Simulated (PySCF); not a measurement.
PySCF job for 2-butanone cation (C4H8O), SMILES CCC(C)=O (connectivity only; charge and spin as stated), charge +1, multiplicity 2, ωB97X/def2-TZVP. Coordinates come from a B3LYP-D3(BJ)/def2-SVP optimisation. The spin state was assumed, not searched. One conformer was computed; it need not be the lowest.

```python
import numpy as np
from pyscf import gto, scf, dft, lo
from pyscf.data import radii
from pyscf.prop.polarizability import uks as pol

mol = gto.M(
    atom='''
    C     2.03736829   -0.02411054   -0.23954893
    C     0.80776015   -0.10799500    0.63368074
    C    -0.57671151   -0.02125691   -0.09849619
    C    -1.80757617    0.30538917    0.73511866
    O    -0.63779045   -0.21476231   -1.27643728
    H     2.91477892   -0.10036920    0.42497638
    H     2.10775582    0.93968475   -0.76457179
    H     2.08933471   -0.84317958   -0.96991724
    H     0.69460894   -1.08741370    1.14193658
    H     0.74189835    0.68077387    1.40230045
    H    -1.78452906    1.40063966    0.87937031
    H    -1.70677917   -0.19322633    1.70991237
    H    -2.71978951    0.00902862    0.20296537
    ''',
    basis='def2-TZVP',
    charge=1,
    spin=1,
    max_memory=1600,
    verbose=4,
)
mf = dft.UKS(mol, xc='wb97x').density_fit(auxbasis='def2-universal-jkfit')
mf.grids.level = 3
mf.conv_tol = 1e-10
mf.max_cycle = 100
mf.kernel()
fine, coarse = mf.grids, dft.Grids(mol).set(level=1).build(with_non0tab=True)
for _ in range(3):  # follow internal instabilities
    mf.grids = coarse
    mo, _, stable, _ = mf.stability(return_status=True, nroots=4)
    mf.grids = fine
    if stable:
        break
    mf.kernel(mf.make_rdm1(mo, mf.mo_occ))
mf.analyze()

# [left out here: the lines that compute and print the populations, bond orders and multipoles]
```

It prints:

```
PySCF version 2.14.0

[INPUT] verbose = 4
[INPUT] num. atoms = 13
[INPUT] num. electrons = 39
[INPUT] charge = 1
[INPUT] spin (= nelec alpha-beta = 2S) = 1
[INPUT] symmetry False subgroup None
[INPUT] Mole.unit = angstrom
[INPUT] Symbol           X                Y                Z      unit          X                Y                Z       unit  Magmom
[INPUT]  1 C      2.037368290000  -0.024110540000  -0.239548930000 AA    3.850068082973  -0.045562317315  -0.452681871133 Bohr   0.0
[INPUT]  2 C      0.807760150000  -0.107995000000   0.633680740000 AA    1.526445457838  -0.204080972822   1.197483049012 Bohr   0.0
[INPUT]  3 C     -0.576711510000  -0.021256910000  -0.098496190000 AA   -1.089826806784  -0.040169738155  -0.186130823413 Bohr   0.0
[INPUT]  4 C     -1.807576170000   0.305389170000   0.735118660000 AA   -3.415823910590   0.577101892708   1.389172936457 Bohr   0.0
[INPUT]  5 O     -0.637790450000  -0.214762310000  -1.276437280000 AA   -1.205249275363  -0.405841947779  -2.412116874385 Bohr   0.0
[INPUT]  6 H      2.914778920000  -0.100369200000   0.424976380000 AA    5.508133872456  -0.189670299342   0.803088967609 Bohr   0.0
[INPUT]  7 H      2.107755820000   0.939684750000  -0.764571790000 AA    3.983081237258   1.775746820930  -1.444831285668 Bohr   0.0
[INPUT]  8 H      2.089334710000  -0.843179580000  -0.969917240000 AA    3.948270384448  -1.593378480026  -1.832877947094 Bohr   0.0
[INPUT]  9 H      0.694608940000  -1.087413700000   1.141936580000 AA    1.312620660274  -2.054914077100   2.157947387822 Bohr   0.0
[INPUT] 10 H      0.741898350000   0.680773870000   1.402300450000 AA    1.401984693767   1.286476167060   2.649963794854 Bohr   0.0
[INPUT] 11 H     -1.784529060000   1.400639660000   0.879370310000 AA   -3.372271184728   2.646825356604   1.661769047974 Bohr   0.0
[INPUT] 12 H     -1.706779170000  -0.193226330000   1.709912370000 AA   -3.225345186412  -0.365144843755   3.231266076306 Bohr   0.0
[INPUT] 13 H     -2.719789510000   0.009028620000   0.202965370000 AA   -5.139657290365   0.017061619083   0.383548962071 Bohr   0.0

nuclear repulsion = 174.938059666894
number of shells = 87
number of NR pGTOs = 294
number of NR cGTOs = 203
basis = def2-TZVP
ecp = {}


[settings echo left out]
init E= -232.960770193807
  alpha nocc = 20  HOMO = -0.303675152132776  LUMO = -0.0360206568013091
  beta  nocc = 19  HOMO = -0.394690745436968  LUMO = -0.303675152132772

WARN: HOMO -0.303675152132776 >= LUMO -0.303675152132772

cycle= 1 E= -231.973134699561  delta_E= 0.988  |g|= 0.589  |ddm|= 1.76
  alpha nocc = 20  HOMO = -0.582624090953473  LUMO = -0.240775448414908
  beta  nocc = 19  HOMO = -0.672154682683803  LUMO = -0.368528801360103
  HOMO = -0.582624090953  LUMO = -0.36852880136  gap/eV = 5.82583
cycle= 2 E= -231.78371286376  delta_E= 0.189  |g|=    1  |ddm|= 0.756
  alpha nocc = 20  HOMO = -0.662405261216704  LUMO = -0.213976049896367
  beta  nocc = 19  HOMO = -0.668986337288156  LUMO = -0.393524015689749
  HOMO = -0.662405261217  LUMO = -0.39352401569  gap/eV = 7.31663
cycle= 3 E= -232.143803526486  delta_E= -0.36  |g|= 0.0679  |ddm|= 0.433
  alpha nocc = 20  HOMO = -0.639770395894566  LUMO = -0.170555637450839
  beta  nocc = 19  HOMO = -0.658940205376491  LUMO = -0.343063338748646
  HOMO = -0.639770395895  LUMO = -0.343063338749  gap/eV = 8.07381
cycle= 4 E= -232.147381825536  delta_E= -0.00358  |g|= 0.047  |ddm|= 0.0866
  alpha nocc = 20  HOMO = -0.645577784543978  LUMO = -0.178052148689464
  beta  nocc = 19  HOMO = -0.656249799882366  LUMO = -0.344106231340263
  HOMO = -0.645577784544  LUMO = -0.34410623134  gap/eV = 8.20346
cycle= 5 E= -232.149221238442  delta_E= -0.00184  |g|= 0.0192  |ddm|= 0.0558
  alpha nocc = 20  HOMO = -0.645848830173761  LUMO = -0.179341386197187
  beta  nocc = 19  HOMO = -0.65537431281769  LUMO = -0.340442259670095
  HOMO = -0.645848830174  LUMO = -0.34044225967  gap/eV = 8.31054
cycle= 6 E= -232.150215124903  delta_E= -0.000994  |g|= 0.0111  |ddm|= 0.0416
  alpha nocc = 20  HOMO = -0.64471129900866  LUMO = -0.181430450015245
  beta  nocc = 19  HOMO = -0.653526504479877  LUMO = -0.337981094240721
  HOMO = -0.644711299009  LUMO = -0.337981094241  gap/eV = 8.34655
cycle= 7 E= -232.150655265425  delta_E= -0.00044  |g|= 0.00414  |ddm|= 0.0344
  alpha nocc = 20  HOMO = -0.644967782199422  LUMO = -0.182387756833872
  beta  nocc = 19  HOMO = -0.65382997874413  LUMO = -0.338054159415147
  HOMO = -0.644967782199  LUMO = -0.338054159415  gap/eV = 8.35155
cycle= 8 E= -232.150716715566  delta_E= -6.15e-05  |g|= 0.00117  |ddm|= 0.0138
  alpha nocc = 20  HOMO = -0.644692613290857  LUMO = -0.182335811716563
  beta  nocc = 19  HOMO = -0.653577680701532  LUMO = -0.338038761430017
  HOMO = -0.644692613291  LUMO = -0.33803876143  gap/eV = 8.34448
cycle= 9 E= -232.150720692771  delta_E= -3.98e-06  |g|= 0.000363  |ddm|= 0.00338
  alpha nocc = 20  HOMO = -0.644674991959736  LUMO = -0.182411084879448
  beta  nocc = 19  HOMO = -0.653559115917792  LUMO = -0.33803942817876
[...]
pop of  2 C 4dx2-y2    0.00009 | 0.00009
pop of  2 C 4f-3      0.00009 | 0.00008
pop of  2 C 4f-2      0.00009 | 0.00008
pop of  2 C 4f-1      0.00033 | 0.00032
pop of  2 C 4f+0      0.00071 | 0.00065
pop of  2 C 4f+1      0.00023 | 0.00018
pop of  2 C 4f+2      0.00028 | 0.00020
pop of  2 C 4f+3      0.00019 | 0.00016
pop of  3 C 1s        0.99995 | 0.99995
pop of  3 C 2s        0.52703 | 0.51642
pop of  3 C 3s        0.00134 | 0.00129
pop of  3 C 4s        0.00074 | 0.00080
pop of  3 C 5s        0.00004 | 0.00004
pop of  3 C 2px       0.53520 | 0.46872
pop of  3 C 2py       0.58330 | 0.57049
pop of  3 C 2pz       0.57004 | 0.52349
pop of  3 C 3px       0.00248 | 0.00227
pop of  3 C 3py       0.00170 | 0.00165
pop of  3 C 3pz       0.00273 | 0.00229
pop of  3 C 4px       0.00031 | 0.00032
pop of  3 C 4py       0.00042 | 0.00040
pop of  3 C 4pz       0.00040 | 0.00039
pop of  3 C 3dxy      0.00063 | 0.00055
pop of  3 C 3dyz      0.00059 | 0.00059
pop of  3 C 3dz^2     0.00057 | 0.00052
pop of  3 C 3dxz      0.00152 | 0.00123
pop of  3 C 3dx2-y2    0.00092 | 0.00079
pop of  3 C 4dxy      0.00008 | 0.00009
pop of  3 C 4dyz      0.00004 | 0.00004
pop of  3 C 4dz^2     0.00025 | 0.00022
pop of  3 C 4dxz      0.00007 | 0.00006
pop of  3 C 4dx2-y2    0.00015 | 0.00017
pop of  3 C 4f-3      0.00027 | 0.00027
pop of  3 C 4f-2      0.00002 | 0.00002
pop of  3 C 4f-1      0.00030 | 0.00030
pop of  3 C 4f+0      0.00016 | 0.00013
pop of  3 C 4f+1      0.00003 | 0.00002
pop of  3 C 4f+2      0.00039 | 0.00036
pop of  3 C 4f+3      0.00003 | 0.00002
pop of  4 O 1s        0.99997 | 0.99998
pop of  4 O 2s        0.85039 | 0.83905
pop of  4 O 3s        0.00316 | 0.00361
pop of  4 O 4s        0.00011 | 0.00013
pop of  4 O 5s        0.00003 | 0.00003
pop of  4 O 2px       0.95293 | 0.28595
pop of  4 O 2py       0.77436 | 0.72705
pop of  4 O 2pz       0.76321 | 0.75734
pop of  4 O 3px       0.00404 | 0.00178
pop of  4 O 3py       0.00254 | 0.00179
pop of  4 O 3pz       0.00279 | 0.00211
pop of  4 O 4px       0.00013 | 0.00002
pop of  4 O 4py       0.00003 | 0.00005
pop of  4 O 4pz       0.00006 | 0.00003
pop of  4 O 3dxy      0.00006 | 0.00005
pop of  4 O 3dyz      0.00244 | 0.00244
pop of  4 O 3dz^2     0.00512 | 0.00510
pop of  4 O 3dxz      0.00159 | 0.00097
pop of  4 O 3dx2-y2    0.00014 | 0.00012
pop of  4 O 4dxy      0.00000 | 0.00000
pop of  4 O 4dyz      0.00010 | 0.00009
pop of  4 O 4dz^2     0.00035 | 0.00033
pop of  4 O 4dxz      0.00010 | 0.00001
pop of  4 O 4dx2-y2    0.00000 | 0.00001
pop of  4 O 4f-3      0.00001 | 0.00000
pop of  4 O 4f-2      0.00001 | 0.00001
pop of  4 O 4f-1      0.00014 | 0.00016
pop of  4 O 4f+0      0.00030 | 0.00038
pop of  4 O 4f+1      0.00005 | 0.00006
pop of  4 O 4f+2      0.00001 | 0.00001
pop of  4 O 4f+3      0.00001 | 0.00000
pop of  5 H 1s        0.41797 | 0.41116
pop of  5 H 2s        0.00276 | 0.00268
pop of  5 H 3s        0.00133 | 0.00131
pop of  5 H 2px       0.00035 | 0.00037
pop of  5 H 2py       0.00000 | 0.00000
pop of  5 H 2pz       0.00009 | 0.00007
pop of  6 H 1s        0.42480 | 0.42264
pop of  6 H 2s        0.00251 | 0.00249
pop of  6 H 3s        0.00128 | 0.00128
pop of  6 H 2px       0.00004 | 0.00004
pop of  6 H 2py       0.00029 | 0.00029
pop of  6 H 2pz       0.00013 | 0.00013
pop of  7 H 1s        0.42381 | 0.42375
pop of  7 H 2s        0.00255 | 0.00250
pop of  7 H 3s        0.00129 | 0.00129
pop of  7 H 2px       0.00004 | 0.00004
pop of  7 H 2py       0.00020 | 0.00020
pop of  7 H 2pz       0.00022 | 0.00022
pop of  8 H 1s        0.40563 | 0.40631
pop of  8 H 2s        0.00295 | 0.00294
pop of  8 H 3s        0.00149 | 0.00145
pop of  8 H 2px       0.00005 | 0.00005
pop of  8 H 2py       0.00040 | 0.00038
pop of  8 H 2pz       0.00015 | 0.00017
pop of  9 H 1s        0.41203 | 0.41175
pop of  9 H 2s        0.00278 | 0.00274
pop of  9 H 3s        0.00149 | 0.00145
pop of  9 H 2px       0.00005 | 0.00005
pop of  9 H 2py       0.00026 | 0.00022
pop of  9 H 2pz       0.00028 | 0.00030
pop of  10 H 1s        0.39542 | 0.39889
pop of  10 H 2s        0.00323 | 0.00324
pop of  10 H 3s        0.00156 | 0.00153
pop of  10 H 2px       0.00003 | 0.00003
pop of  10 H 2py       0.00046 | 0.00046
pop of  10 H 2pz       0.00003 | 0.00004
pop of  11 H 1s        0.40314 | 0.40462
pop of  11 H 2s        0.00302 | 0.00297
pop of  11 H 3s        0.00155 | 0.00152
pop of  11 H 2px       0.00002 | 0.00002
pop of  11 H 2py       0.00008 | 0.00007
pop of  11 H 2pz       0.00043 | 0.00044
pop of  12 H 1s        0.40090 | 0.40382
pop of  12 H 2s        0.00355 | 0.00357
pop of  12 H 3s        0.00167 | 0.00165
pop of  12 H 2px       0.00041 | 0.00041
pop of  12 H 2py       0.00002 | 0.00002
pop of  12 H 2pz       0.00006 | 0.00006
In total            20.00000 | 19.00000
 [note: PySCF takes these on meta-Lowdin orbitals]
 ** Mulliken atomic charges   ( Nelec_alpha | Nelec_beta ) **
charge of  0C =     -0.33754  (     3.16970      3.16784 )
charge of  1C =     -0.15563  (     3.16556      2.99007 )
charge of  2C =      0.45610  (     2.74599      2.79791 )
charge of  3C =     -0.32561  (     3.23173      3.09388 )
charge of  4O =      0.00717  (     4.36418      3.62865 )
charge of  5H =      0.16189  (     0.42251      0.41560 )
charge of  6H =      0.14407  (     0.42905      0.42687 )
charge of  7H =      0.14387  (     0.42812      0.42800 )
charge of  8H =      0.17804  (     0.41066      0.41129 )
charge of  9H =      0.16661  (     0.41688      0.41651 )
charge of  10H =      0.19507  (     0.40074      0.40419 )
charge of  11H =      0.18211  (     0.40825      0.40964 )
charge of  12H =      0.18384  (     0.40662      0.40953 )

WARN: System has nonzero charge 1; the dipole moment is origin-dependent.
Location of origin: [0. 0. 0.]

Dipole moment(X, Y, Z, Debye): -1.39588,  0.35908,  2.14380
Mulliken charges [-0.3678 -0.2089  0.3053 -0.3428  0.0474  0.1861  0.1698  0.1663  0.2069
  0.1985  0.2209  0.2057  0.2127] spin [ 1.900e-03  1.693e-01 -3.520e-02  1.368e-01  7.154e-01  7.300e-03
  2.300e-03  8.000e-04  6.000e-04  3.500e-03 -2.600e-03  6.000e-04
 -8.000e-04]
lowdin charges [-0.2726 -0.1792 -0.1802 -0.1706  0.4713  0.1576  0.1435  0.1421  0.1923
  0.1807  0.1814  0.1699  0.1639] spin [1.030e-02 1.327e-01 1.126e-01 9.990e-02 6.269e-01 5.900e-03 1.100e-03
 3.000e-04 3.200e-03 4.300e-03 3.000e-04 2.300e-03 1.000e-04]
meta_lowdin charges [-0.3375 -0.1556  0.4561 -0.3256  0.0072  0.1619  0.1441  0.1439  0.178
  0.1666  0.1951  0.1821  0.1838] spin [ 1.900e-03  1.755e-01 -5.190e-02  1.378e-01  7.355e-01  6.900e-03
  2.200e-03  1.000e-04 -6.000e-04  4.000e-04 -3.500e-03 -1.400e-03
 -2.900e-03]
bond order C1-C2: Mayer 1.007, Wiberg (Lowdin) 1.324
bond order C1-C3: Mayer -0.004, Wiberg (Lowdin) 0.132
bond order C2-C3: Mayer 0.834, Wiberg (Lowdin) 1.072
bond order C2-C4: Mayer 0.016, Wiberg (Lowdin) 0.139
bond order C3-C4: Mayer 0.900, Wiberg (Lowdin) 1.213
bond order C2-O5: Mayer 0.078, Wiberg (Lowdin) 0.217
bond order C3-O5: Mayer 1.894, Wiberg (Lowdin) 2.566
bond order C4-O5: Mayer 0.069, Wiberg (Lowdin) 0.211
bond order C1-H6: Mayer 0.945, Wiberg (Lowdin) 0.870
bond order C1-H7: Mayer 0.963, Wiberg (Lowdin) 0.892
bond order C1-H8: Mayer 0.953, Wiberg (Lowdin) 0.894
bond order C2-H9: Mayer 0.889, Wiberg (Lowdin) 0.795
bond order C3-H9: Mayer 0.033, Wiberg (Lowdin) 0.104
bond order C2-H10: Mayer 0.933, Wiberg (Lowdin) 0.814
bond order C3-H11: Mayer 0.029, Wiberg (Lowdin) 0.107
bond order C4-H11: Mayer 0.904, Wiberg (Lowdin) 0.847
bond order C4-H12: Mayer 0.933, Wiberg (Lowdin) 0.863
bond order C4-H13: Mayer 0.946, Wiberg (Lowdin) 0.882
dipole / D [-1.3959  0.3591  2.1438] traceless quadrupole (Buckingham) / D A [[10.1145 -2.1198 -2.6757]
 [-2.1198 -5.7552  0.4142]
 [-2.6757  0.4142 -4.3593]]
ESP charges [-0.4163 -0.0151  0.5121 -0.49   -0.0361  0.1871  0.1601  0.1611  0.1384
  0.1159  0.2344  0.1982  0.25  ]
Isotropic polarizability 49.2562059553
Polarizability anisotropy 18.0599277691
```

Self-consistency was reached.
